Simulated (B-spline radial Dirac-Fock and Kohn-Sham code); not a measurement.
**The L2-M23M23 Auger spectrum of Lr**

System: neutral lawrencium, 1s2 2s2 2p6 3s2 3p6 3d10 4s2 4p6 4d10 4f14 5s2 5p6 5d10 5f13 6s2 6p6 7s2 7p2 (an excited configuration).

Level of theory: Dirac-Fock (average of configuration) total-energy differences with a finite nucleus, the Breit interaction including its frequency dependence, and self-energy and vacuum-polarisation corrections; a radial B-spline solver. The two-hole levels come from diagonalising the Coulomb interaction among the jj configurations; intensities are independent-particle Coulomb rates. Kinetic energies are from the vacuum level. Electron correlation is not included. Open outer shells are spectators and are not coupled to the holes.

```csv
kinetic energy (eV),J,leading jj holes (weight),leading LS term (weight),intensity (%)
13994.2,0,M2M2 (1.00),³P0 (0.66),31.4
15624.8,2,M2M3 (1.00),¹D2 (0.67),46.3
15638.6,1,M2M3 (1.00),³P1 (1.00),21.5
17224.1,0,M3M3 (1.00),¹S0 (0.66),0.4
17252.4,2,M3M3 (1.00),³P2 (0.67),0.4
```

The strongest line, by its leading LS label ¹D2, lies at 15624.8 eV. The mean weight of the leading component is 1.00 in jj and 0.73 in LS coupling, so jj labels describe these levels better.

Values without a named source are computed, but for edge energies of neutral atoms, which are taken from tables.
